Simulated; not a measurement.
Reactions of AlFH$_{2}$OTe, SMILES `[OH][Al]([F])[TeH]`.

Program: an electronic-structure code. Geometries: PBE0-D4/def2-TZVP. ΔE: electronic, gas phase. CCSD(T)/CBS adds triple-zeta CCSD(T) − MP2 to the extrapolated MP2 energy (def2 sets, frozen cores). def2 core potentials past Kr. For Br, I, Se, Te outer-core shells are correlated without core-valence functions, which leaves a few kJ/mol of doubt a bond. Scalar relativity is left out up to krypton. One conformer a species, not always the lowest.

Question: Order these by ΔE at CCSD(T)/CBS, lowest first. (Estimate.)
A. `[OH][Al]([F])[TeH]` + `C[SiH](N)Br` → `C[SiH](N)[TeH]` + `[OH][Al]([F])[Br]`
B. `[OH][Al]([F])[TeH]` + `C=NC[SeH]` → `[OH][Al]([F])[SeH]` + `C=NC[TeH]`
C. `[OH][Al]([F])[TeH]` + `CNCO` → `C[NH][Al]([OH])[F]` + `OC[TeH]`
D. `[OH][Al]([F])[TeH]` + `C=CCC` → `[CH3][Al]([OH])[F]` + `C=CC[TeH]`
E. `[OH][Al]([F])[TeH]` + `CCCI` → `[TeH]CI` + `C[CH2][Al]([OH])[F]`

Answer: B (-18.4 kJ/mol), A (+5.4 kJ/mol), C (+23.7 kJ/mol), D (+94.4 kJ/mol), E (+130.5 kJ/mol).

Largest T1 diagnostic: 0.012, for `C=NC[TeH]`.

Wall-clock times of runs on species here: PBE0-D4/def2-TZVP vibrational analysis (12 runs), 37 s to 2.8 min each. They ran on 2 to 4 threads of various AMD EPYC and Arm Neoverse processors (where recorded). Some shared hosts; development build.
